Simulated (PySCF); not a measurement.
SMILES [NH2][SnH]([CH2]C)[CH2]C (C₄H₁₃NSn), singlet (GFN2-xTB optimised geometry):

```
19

Sn    -0.547    -0.173     0.000
N     -1.383    -0.873    -1.728
C     -1.502    -1.343     1.598
C     -3.014    -1.305     1.538
C      1.677    -0.173     0.000
C      2.286     0.648     1.117
H     -1.109     1.433     0.000
H     -1.060    -0.419    -2.571
H     -1.273    -1.867    -1.877
H     -1.154    -0.964     2.558
H     -1.147    -2.369     1.505
H     -3.373    -1.682     0.585
H     -3.434    -1.918     2.334
H     -3.382    -0.290     1.658
H      2.009    -1.208     0.068
H      2.004     0.211    -0.965
H      2.011     0.252     2.091
H      3.373     0.631     1.038
H      1.958     1.682     1.064
```

Method: PySCF 2.14.0 with PBE0/def2-SVP, def2 effective core potentials past Kr.

Q: What are the frontier orbital energies and the dipole moment?

A: HOMO-2 -8.05 eV, HOMO-1 -7.39 eV, HOMO -6.41 eV, LUMO 0.84 eV, LUMO+1 0.92 eV; dipole moment 1.67 D.

On the same geometry PBE/def2-SVP, def2 effective core potentials past Kr run with PySCF gives HOMO-2 -6.75 eV, HOMO-1 -6.16 eV, HOMO -5.01 eV, LUMO -0.08 eV, LUMO+1 0.11 eV; dipole moment 1.59 D.
